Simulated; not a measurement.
`C[SiH](N)[SeH]` and `C[SiH](N)Br` differ in one atom or group.

PBE0-D4/def2-TZVP geometries, multiplicity 1. Each molecule was computed in one conformer, which needn't be the lowest.

Scalar relativity is left out up to krypton.

```
                                        property  `C[SiH](N)[SeH]`
               LUMO energy (PBE/def2-TZVPP) / eV             -0.59
size of the dipole moment (B3LYP/def2-TZVPP) / D              2.04
             HOMO energy (B3LYP/def2-TZVPP) / eV             -6.52
              HOMO energy (PBE0/def2-TZVPP) / eV             -6.76
         HOMO–LUMO gap (ωB97M-V/def2-TZVPP) / eV             10.92
  size of the dipole moment (PBE/def2-TZVPP) / D              1.99
```

Task: Give the same properties after the change, and the shifts. (An estimate is asked.)

Result: Computed: 
| property | `C[SiH](N)Br` | shift |
| --- | --- | --- |
| LUMO energy (PBE/def2-TZVPP) / eV | -0.16 | 0.43 |
| size of the dipole moment (B3LYP/def2-TZVPP) / D | 2.17 | 0.13 |
| HOMO energy (B3LYP/def2-TZVPP) / eV | -7.45 | -0.93 |
| HOMO energy (PBE0/def2-TZVPP) / eV | -7.71 | -0.95 |
| HOMO–LUMO gap (ωB97M-V/def2-TZVPP) / eV | 12.12 | 1.20 |
| size of the dipole moment (PBE/def2-TZVPP) / D | 2.18 | 0.19 |

With PBE0 the HOMO falls by 0.95 eV and the LUMO rises by 0.39 eV, so the gap widens by about 1.34 eV. PBE moves the HOMO by -0.73 eV and ωB97M-V by -1.07 eV. Dipoles are sizes alone; their direction can turn.

B3LYP here is the variant with VWN-RPA as its local correlation; programs differ in this.

Spin–orbit coupling is left out; it splits and shifts lone-pair levels of the heavy atoms by tenths of an eV.

Positive LUMOs are unbound, so they and the gaps depend on the basis.

Wall times of runs on species here (10 to 11 atoms): PBE0-D4/def2-TZVPP single point (2 runs), 2.4 to 3.1 s each; B97M-V/def2-TZVPP single point, 7 s; wB97M-V/def2-TZVPP single point (2 runs), 9 to 11 s each; PBE0-D4/def2-TZVP relaxation (2 runs), 20 to 32 s each; PBE0-D4/def2-TZVP vibrational analysis, 1.8 min. They ran on 4 threads of Arm Neoverse V2. The hosts were shared with other jobs. The program was a development build.
